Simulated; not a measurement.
**One elementary step**

Start structure (Si2H4Cl2, closed shell), relaxed at PBE0-D4/def2-TZVP:

```xyz
8
angstrom
Si -0.2059 -0.1660 1.2065
Si 0.2754 0.0317 -1.0703
H 1.2286 -0.9704 -1.5990
Cl -1.4633 -0.1631 -2.1439
Cl 1.0858 1.8836 -1.4274
H -1.1680 0.9016 1.5788
H -0.8018 -1.5020 1.4676
H 1.0491 -0.0156 1.9879
```

The step: Si₂H₄Cl₂ ([SiH3][SiH]([Cl])[Cl]) → SiCl₂ + SiH₄; bonds formed: Si1–H3; bonds broken: Si1–Si2, Si2–H3. Program: an electronic-structure code. Basis: def2-TZVPP and def2-QZVPP. Cores are frozen in the correlated methods. Extrapolation: Hartree–Fock as exp(−7.88 √X), correlation as X^−2.97. Energies below are by CCSD(T) at an estimated basis limit (MP2 extrapolated from triple and quadruple zeta, plus CCSD(T) − MP2 in triple zeta).

(1) What are the electronic barrier and the energy of the step, from the start structure to the end structure? (To be estimated.)

T1 diagnostic: at most 0.013.

## Answers

(1) The calculation gives: Barrier 218.6 kJ/mol; step energy 141.5 kJ/mol (uphill); reverse barrier, their difference, 77.1 kJ/mol. Barrier and step energy count from the start structure, the reverse barrier from the end structure.

The saddle point: One imaginary mode of 436i cm⁻¹.
```json
{"pair": "Si1–H3", "start (Å)": "3.25", "saddle (Å)": "1.74", "end (Å)": "1.50"}
{"pair": "Si1–Si2", "start (Å)": "2.34", "saddle (Å)": "2.36", "end (Å)": "3.31"}
{"pair": "Si2–H3", "start (Å)": "1.48", "saddle (Å)": "1.70", "end (Å)": "2.46"}
```

Zero-point energy (harmonic, PBE0-D4): ZPE is 97.4 kJ/mol at the start and 93.1 kJ/mol at the saddle, so the barrier goes from 218.6 to 214.3 kJ/mol.

First-order rate constant out of the start structure at 298 K by transition-state theory, with harmonic vibrational free energies alone and no tunnelling: ΔA‡ = 216.2 kJ/mol, so k = (kB T/h) exp(−ΔA‡/kB T) ≈ 10^-25 s⁻¹ (an order of magnitude at best: rotation, the number of equivalent paths and anharmonicity are left out).

Losses and insertions of silylenes and their heavier kin drive the gas-phase chemistry of silicon and germanium vapour deposition.

Labels in which every atom is bracketed show which atoms are joined, not bond orders.

For scale, one of the runs: CCSD(T)/def2-TZVPP, 224 basis functions, launched by `dft run in.yaml --threads 4 --pin off --events-out ev --progress --plain --max-ram 9574MiB`. Time: 45 s of wall clock on 4 CPU threads of an Arm Neoverse V2; the host was shared. Peak host memory: 3.1 GiB.
